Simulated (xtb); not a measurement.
xtb input (GFN-FF):

```bash
xtb mol.xyz --gfnff --opt tight --chrg 0 --uhf 0
```
mol.xyz:
```
7

C     -1.85368168     0.07375943    -0.11011714
In     0.31493714    -0.01279911     0.01739074
H     -2.27071812    -0.01852115     0.89496088
H     -2.17490140     1.03036207    -0.52118036
H     -2.24506523    -0.73722476    -0.72201864
H      1.21765101     1.40458056     0.45973600
H      1.16320413    -1.49459677    -0.30294158
```

Output:

```
           -------------------------------------------------
          |                Calculation Setup                |
           -------------------------------------------------

          ==================== Thresholds ====================
          CN  :   150.00000
          rep :   500.00000
          disp:  2500.00000
          HB1 :   250.00000
          HB2 :   450.00000

          Pauling EN used:
          Z : 1  EN :  2.20
          Z : 6  EN :  2.55
          Z :49  EN :  1.78
          electric field strengths (au): 0.000

           -------------------------------------------------
          |           Force Field Initialization            |
           -------------------------------------------------

          distances ...
          ----------------------------------------
          generating topology and atomic info file ...
          pair mat ...
          computing topology distances matrix with Floyd-Warshall algo ...
          making topology EEQ charges ...
          #fragments for EEQ constrain: 1
          ----------------------------------------
          generating topology and atomic info file ...
          pair mat ...
          computing topology distances matrix with Floyd-Warshall algo ...
          making topology EEQ charges ...
          #fragments for EEQ constrain: 1
          rings ...
          # BATM   12
          # H in HB   2

  atom   neighbors  erfCN metchar sp-hybrid imet pi  qest     coordinates
    1  C       4    3.48   0.00         3    0    0  -0.070   -3.502951    0.139385   -0.208091
    2  In      3    2.74   0.06         2    1    0   0.033    0.595145   -0.024187    0.032864
    3  H       1    0.97   0.01         0    0    0   0.017   -4.291035   -0.035000    1.691231
    4  H       1    0.97   0.00         0    0    0   0.017   -4.109968    1.947102   -0.984888
    5  H       1    0.97   0.00         0    0    0   0.017   -4.242558   -1.393153   -1.364417
    6  H       1    0.96   0.01         0    0    0  -0.008    2.301027    2.654273    0.868775
    7  H       1    0.96   0.01         0    0    0  -0.008    2.198137   -2.824379   -0.572477

          #atoms :   7
          #bonds :   6
          #angl  :   9
          #tors  :   6
          #nmol  :   1
          #optfrag :   1
           -------------------------------------------------
          |                   G F N - F F                   |
          |          A general generic force-field          |
          |                  Version 1.0.3                  |
           -------------------------------------------------
          Number of HB bonds (bound hydrogen)     0
          Number of HB bonds (unbound hydrogen)   0
[...]
 model hessian                  ...        0 min,  0.000 sec (  8.600%)
 ANC generation                 ...        0 min,  0.000 sec ( 10.186%)
 coordinate transformation      ...        0 min,  0.000 sec (  2.314%)
 single point calculation       ...        0 min,  0.000 sec ( 23.055%)
 optimization log               ...        0 min,  0.000 sec ( 12.263%)
 hessian update                 ...        0 min,  0.000 sec (  1.137%)
 rational function              ...        0 min,  0.000 sec ( 21.201%)

================
 final structure:
================
7
 xtb: 6.7.1
C           -1.85096221776745        0.07489825820559       -0.09840928247727
In           0.31718787664668       -0.00696903959776        0.00837655895404
H           -2.28265868684852       -0.02170895396455        0.89478167093091
H           -2.17386644511777        1.02159255881688       -0.52459123717277
H           -2.23209182603499       -0.73130522692011       -0.72041747898482
H            1.22019724522567        1.39262434169351        0.45679141806549
H            1.15361990389638       -1.48357166823356       -0.30070174931558

 Bond Distances (Angstroems)
 ---------------------------
C1-In2=2.1723        C1-H3=1.0873         C1-H4=1.0873         C1-H5=1.0873         In2-C1=2.1723        In2-H6=1.7249
In2-H7=1.7250        H3-C1=1.0873         H4-C1=1.0873         H5-C1=1.0873         H6-In2=1.7249        H7-In2=1.7250
 C  H  Rav=1.0873 sigma=0.0000  Rmin=1.0873  Rmax=1.0873     3
 In H  Rav=1.7249 sigma=0.0000  Rmin=1.7249  Rmax=1.7250     2
 In C  Rav=2.1723 sigma=0.0000  Rmin=2.1723  Rmax=2.1723     1

 selected bond angles (degree)
 --------------------
H3-C1-In2=110.37               H4-C1-In2=110.40               H4-C1-H3=108.51                H5-C1-In2=110.49
H5-C1-H3=108.51                H5-C1-H4=108.50                H6-In2-C1=120.31               H7-In2-C1=120.49
H7-In2-H6=119.16

 selected dihedral angles (degree)
 ---------------------------------
H6-In2-C1-H3=279.47           H6-In2-C1-H4= 39.43           H6-In2-C1-H5=159.45           H7-In2-C1-H3= 97.36
H7-In2-C1-H4=217.32           H7-In2-C1-H5=337.34
           -------------------------------------------------
          |                Final Singlepoint                |
           -------------------------------------------------
         :::::::::::::::::::::::::::::::::::::::::::::::::::::
         ::                     SUMMARY                     ::
         :::::::::::::::::::::::::::::::::::::::::::::::::::::
         :: total energy              -0.714444850878 Eh    ::
         :: gradient norm              0.000018668990 Eh/a0 ::
         ::.................................................::
         :: bond energy               -0.739493818471 Eh    ::
         :: angle energy               0.000010285287 Eh    ::
         :: torsion energy             0.000259228912 Eh    ::
         :: repulsion energy           0.028312819259 Eh    ::
         :: electrostat energy        -0.001699802045 Eh    ::
         :: dispersion energy         -0.001833014409 Eh    ::
         :: HB energy                  0.000000000000 Eh    ::
         :: XB energy                  0.000000000000 Eh    ::
         :: bonded atm energy         -0.000000549410 Eh    ::
         :: external energy            0.000000000000 Eh    ::
         :: add. restraining           0.000000000000 Eh    ::
         :: total charge               0.000000000000 e     ::
         :::::::::::::::::::::::::::::::::::::::::::::::::::::

           -------------------------------------------------
          |                Property Printout                |
           -------------------------------------------------

molecular dipole:
                 x           y           z       tot (Debye)
 q only:       -0.004       0.000      -0.001       0.010
           -------------------------------------------------
          |                Geometry Summary                 |
           -------------------------------------------------

      molecular mass/u    :      131.8685263
   center of mass at/Å    :        0.0746078       0.0021116      -0.0031536
  moments of inertia/u·Å² :        0.7601419E+01   0.7168522E+02   0.7614394E+02
rotational constants/cm⁻¹ :        0.2217695E+01   0.2351619E+00   0.2213917E+00

 * 6 selected distances

     #   Z          #   Z                                           value/Å
     1   6 C        2  49 In                                      2.1723216 (max)
     1   6 C        3   1 H                                       1.0872549
     1   6 C        4   1 H                                       1.0872573
     1   6 C        5   1 H                                       1.0872526 (min)
     2  49 In       6   1 H                                       1.7249243
     2  49 In       7   1 H                                       1.7249649

 * 3 distinct bonds (by element types)

   Z      Z             #   av. dist./Å        max./Å        min./Å
   1 H    6 C           3     1.0872550     1.0872573     1.0872526
   1 H   49 In          2     1.7249446     1.7249649     1.7249243
   6 C   49 In          1     2.1723216     2.1723216     2.1723216
Note: The following floating-point exceptions are signalling: IEEE_UNDERFLOW_FLAG IEEE_DENORMAL
normal termination of xtb

optimized geometry written to: xtbopt.xyz

           -------------------------------------------------
          | TOTAL ENERGY               -0.714444850878 Eh   |
          | GRADIENT NORM               0.000018668990 Eh/α |
           -------------------------------------------------
########################################################################
[WARNING] Runtime exception occurred
-1- gfnff_setup: Could not read topology file.
########################################################################

------------------------------------------------------------------------
------------------------------------------------------------------------
 total:
 SCF:
 ANC optimizer:
```
